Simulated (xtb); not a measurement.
1-(chloromethyl)-1-methylcyclopropane (C5H9Cl), SMILES CC1(CCl)CC1. All values are semi-empirical tight-binding results from xtb (GFN2-xTB unless named), good for trends rather than for accurate numbers. Geometry: GFN2-xTB. The values are those of a single conformer.

Optimised geometry:

Bonded distances (Å): C1–C2 1.511, C1–H7 1.087, C1–H8 1.088, C1–H9 1.089, C2–C3 1.505, C2–C5 1.502, C2–C6 1.504, C3–Cl4 1.793, C3–H10 1.089, C3–H11 1.091, C5–C6 1.499, C5–H12 1.079, C5–H13 1.079, C6–H14 1.079, C6–H15 1.079. Angles (°): C2–C1–H7 110.6, C2–C1–H8 110.2, C2–C1–H9 110.5, H7–C1–H8 108.5, H7–C1–H9 108.6, H8–C1–H9 108.4, C1–C2–C3 114.0, C1–C2–C5 119.0, C1–C2–C6 118.8, C3–C2–C5 117.6, C3–C2–C6 117.2, C5–C2–C6 59.8, C2–C3–Cl4 110.8, C2–C3–H10 111.7, C2–C3–H11 111.6, Cl4–C3–H10 106.3, Cl4–C3–H11 106.3, H10–C3–H11 109.9, C2–C5–C6 60.2, C2–C5–H12 118.3, C2–C5–H13 118.1, C6–C5–H12 118.3, C6–C5–H13 118.4, H12–C5–H13 113.6, C2–C6–C5 60.0, C2–C6–H14 118.7, C2–C6–H15 117.7, C5–C6–H14 118.4, C5–C6–H15 118.3, H14–C6–H15 113.6.
Charge 0, spin multiplicity 1.

Computed properties:
The orbital gap comes out as 6.73 eV. The dipole moment is 2.26 D. The zero-point energy is 79.5 kcal/mol. The G − E(el) at 298.15 K (modified RRHO) is 59.9 kcal/mol and the static polarisability (D4 model) is 70.3 bohr³. The solvation energy, GFN2-xTB/ALPB(water) is -1.8 kcal/mol and the solvation energy, GFN2-xTB/ALPB(acetonitrile) is -4.7 kcal/mol.

Computed atomic charges and the Wiberg bond orders between heavy atoms:
charges (e) C1 -0.11, C2 0.02, C3 0.03, Cl4 -0.22, C5 -0.07, C6 -0.07, H7 0.05, H8 0.05, H9 0.04, H10 0.06, H11 0.06, H12 0.04, H13 0.04, H14 0.03, H15 0.04. Bond orders C1–C2 1.01, C2–C3 1.01, C3–Cl4 0.93, C2–C5 0.96, C2–C6 0.95, C5–C6 0.98.
